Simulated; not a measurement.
Task: Coulomb parameter of the 4f shell of the gadolinium ion Gd+ in the model configuration [Xe] 4f7 5d1 6s1, as a second difference U = [E(n + 0.5) + E(n - 0.5) - 2 E(n)] / (0.5)^2 with all orbitals relaxed. "Bare": the charge of the atom changes with n. "Screened": the 6s shell takes up the change at fixed total charge, which measures U(4f,4f) + U(6s,6s) - 2 U(4f,6s). Calculated with a radial shooting solver on a logarithmic mesh with Libxc functionals: scalar-relativistic Kohn-Sham, r2SCAN, spin-unpolarised, spherical densities, finite nucleus; meta-GGA in the generalised Kohn-Sham scheme; Fermi nuclear charge, rms radius 5.1569 fm. Estimate both.

Result: U(bare) = 15.456 eV, U(screened by 6s) = 6.832 eV, against the Slater integral F0(4f,4f) = 29.494 eV with frozen orbitals.

Timing: 5 timed runs behind this needed 0.27 to 0.31 s of wall time each (median 0.31 s), on one thread (processor not recorded).
